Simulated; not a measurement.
Reactions of C₂H₈BClSi, SMILES `CB(C)[SiH2]Cl`.

Isolated molecules relaxed with PBE0-D4/def2-TZVP; ΔE leaves out vibrations. CCSD(T)/CBS adds triple-zeta CCSD(T) − MP2 to the extrapolated MP2 energy (def2 sets, frozen cores). This one scheme is used for every species. DFT in def2-TZVPP. Elements past krypton have def2 core potentials. For In, Se outer-core shells are correlated without core-valence functions, which leaves a few kJ/mol of doubt a bond. Scalar relativity is left out up to krypton. Each species was taken in one conformer, which may not be the lowest. Close contacts that the SMILES don't draw, and that count in the energies: Cl···B 2.10 Å in `B[SiH2][SiH2][SiH2]Cl`.

| reaction | CCSD/CBS(def2) (kJ/mol) | MP2/CBS(def2) (kJ/mol) | PBE-D4 (kJ/mol) | CCSD(T)/CBS(def2) (kJ/mol) |
| --- | --- | --- | --- | --- |
| `CB(C)[SiH2]Cl` + `BO[SiH](N)[SiH3]` → `CB(C)[SiH2]N` + `BO[SiH]([SiH3])Cl` | 25 | 26 | 28 | 26 |
| `CB(C)[SiH2]Cl` + `N[Si](O)(F)Cl` → `CO[Si](N)(F)Cl` + `CB[SiH2]Cl` | 108 | 117 | 112 | 110 |
| `CB(C)[SiH2]Cl` + `C=CCN` → `C=CCN[SiH2]Cl` + `CBC` | -90 | -97 | -75 | -88 |
| `CB(C)[SiH2]Cl` + BH₃ → `BB(C)C` + `[SiH3]Cl` | -6 | -3 | -8 | -5 |
| `CB(C)[SiH2]Cl` + `F[Si](F)(Cl)O[SiH3]` → `F[Si](F)(Cl)O[SiH2]Cl` + `CB(C)[SiH3]` | -8 | -8 | -11 | -9 |
| `CB(C)[SiH2]Cl` + `[SiH3]OCCCl` → `CB(C)CCl` + `[SiH3]OC[SiH2]Cl` | -34 | -40 | -30 | -35 |
| `CB(C)[SiH2]Cl` + `[Cl][InH][SeH]` → `C[Se][InH][Cl]` + `CB[SiH2]Cl` | 61 | 59 | 64 | 60 |
| `CB(C)[SiH2]Cl` + `B[SiH2][SiH2]O` → `B[SiH2][SiH2][SiH2]Cl` + `CB(C)O` | -94 | -110 | -129 | -105 |

Largest T1 diagnostic: 0.014, for `B[SiH2][SiH2]O`.

Wall times of runs on species here (4 to 15 atoms): PBE-D4/def2-TZVPP single point (24 runs), 0.65 to 23 s each on 2 to 4 threads, plus one NVIDIA H100 GPU for 2 of the runs; PBE0-D4/def2-TZVP vibrational analysis (17 runs), 3.5 s to 4.8 min each on 2 to 4 threads, plus one NVIDIA H100 GPU for one of the runs. They ran on various AMD EPYC, Arm Neoverse and Intel Xeon processors (where recorded). Some hosts and some GPUs were shared with other jobs. The program was a development build.
